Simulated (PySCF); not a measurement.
C2HCl2, SMILES Cl[C]=CCl (connectivity only; charge and spin as stated), charge +1, multiplicity 1.

Geometry: PBE0-D3(BJ)/def2-SVP. The multiplicity is an assumed one; other spin states were not compared. The isomer is the one that the SMILES or the coordinates give; other isomers of the formula were not compared.

Two levels are set side by side: PBE/def2-TZVPD (PySCF) and B3LYP/def2-TZVPD (PySCF). Same geometry, gas phase. Differences are taken from unrounded values.

```csv
quantity,B3LYP,PBE,PBE minus B3LYP
orbital gap (eV),3.12,1.32,-1.81
highest occupied level (eV),-13.59,-12.58,1.00
lowest empty level (eV),-10.46,-11.27,-0.80
mean polarisability (bohr³),49.7,50.7,1.0
```

PBE's occupied levels lie high since its potential decays too fast outside the molecule; exact exchange lowers them and widens the gap. Differences between two approximate levels are no errors against the true value.

Rough cost on one machine, each run with all the roots and properties that it gave: B3LYP against PBE within a factor of 2.
